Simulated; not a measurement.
The numbers below are computed, except where a source is named.
Neutral livermorium, 116 electrons, occupied as [Rn] 5f14 6d10 7s2 7p4 (a chosen configuration; the ground configuration is not known).

Code: a radial shooting solver on a logarithmic mesh with Libxc functionals. Model: scalar-relativistic Kohn-Sham, PBE, spin-polarised, spherical densities, finite nucleus; open shells are filled with parallel spins first (spin-orbit coupling, left out, can overturn this in heavy ions); Fermi nuclear charge, rms radius 6.12 fm (estimated from 0.836 A^(1/3) + 0.57 fm).

Energy parts (hartree):
total: -51645.1939
kinetic: 70715.0768
electron-nucleus: -139737.0391
Hartree: 18107.7194
exchange-correlation: -730.9510

Orbitals (lengths in bohr, moments of r in powers of bohr; <r^-3> diverges for s and p1/2; r(max) is where P^2 peaks):
orbital  occ.  eigenvalue (hartree)    r(max)  <r^-3>   <1/r>      <r^4>
1s up       1             -7790.744  0.004747       -   206.4  4.917e-08
1s down     1             -7790.744  0.004747       -   206.4  4.917e-08
2s up       1             -1615.627   0.03187       -   48.67  5.822e-06
2s down     1             -1615.627   0.03187       -   48.67  5.822e-06
2p up       3             -1180.226   0.03033  138300   32.97  7.699e-06
2p down     3             -1180.226   0.03033  138300   32.97  7.699e-06
3s up       1             -437.1274   0.09304       -   17.13  0.0002096
3s down     1             -437.1270   0.09304       -   17.13  0.0002096
3p up       3             -321.5876    0.1030   36990   12.93  0.0003326
3p down     3             -321.5873    0.1030   36990   12.93  0.0003326
3d up       5             -256.7151   0.08572    3062   11.54  0.0002726
3d down     5             -256.7148   0.08572    3062   11.54  0.0002726
4s up       1             -127.4387    0.2066       -   7.454   0.003889
4s down     1             -127.4382    0.2066       -   7.454   0.003889
4p up       3             -90.12367    0.2347   10910   5.903   0.006663
4p down     3             -90.12315    0.2347   10910   5.903   0.006663
4d up       5             -65.48784    0.2379   856.1   5.256   0.008140
4d down     5             -65.48731    0.2379   856.1   5.256   0.008140
4f up       7             -43.32223    0.1998   200.9   4.881   0.007225
4f down     7             -43.32173    0.1998   200.9   4.881   0.007225
5s up       1             -34.49741    0.4100       -   3.544    0.05463
5s down     1             -34.49645    0.4100       -   3.544    0.05463
5p up       3             -21.96363    0.4750    3205   2.843     0.1038
5p down     3             -21.96276    0.4750    3205   2.843     0.1037
5d up       5             -12.86007    0.5212   225.1   2.435     0.1734
5d down     5             -12.85897    0.5212   225.1   2.435     0.1734
6s up       1              -7.01649    0.7997       -   1.650     0.8588
6s down     1              -7.01397    0.7997       -   1.650     0.8588
5f up       7              -4.62309    0.5658   40.59   2.020     0.3600
5f down     7              -4.62158    0.5658   40.60   2.020     0.3599
6p up       3              -3.46687    0.9735   707.7   1.263      2.160
6p down     3              -3.46471    0.9737   707.8   1.263      2.152
6d up       5              -0.97143     1.215   33.24  0.9198      8.145
6d down     5              -0.96303     1.214   33.63  0.9250      7.846
7s up       1              -0.79942     1.742       -  0.6565      27.81
7s down     1              -0.77243     1.731       -  0.6643      26.82
7p up       3              -0.20767     2.505   65.04  0.4156      179.2
7p down     1              -0.16738     2.491   64.49  0.4114      204.8

The highest occupied level is 7p down at -4.555 eV. The electron density at the nucleus is 5.917e+07 e/bohr^3 (large components only). The spin density at the nucleus is -126.9 e/bohr^3 (1s -4.0, 2s 2.0, 3s 1.2, 4s 0.3, 5s 1.1, 6s 1.3, 7s -128.7). Spin moment in Bohr magnetons: 2. The density falls to 0.001 e/bohr^3 at r = 4.90 bohr.

Run time: the calculation behind this needed 0.52 s (wall time) on one thread (processor not recorded).
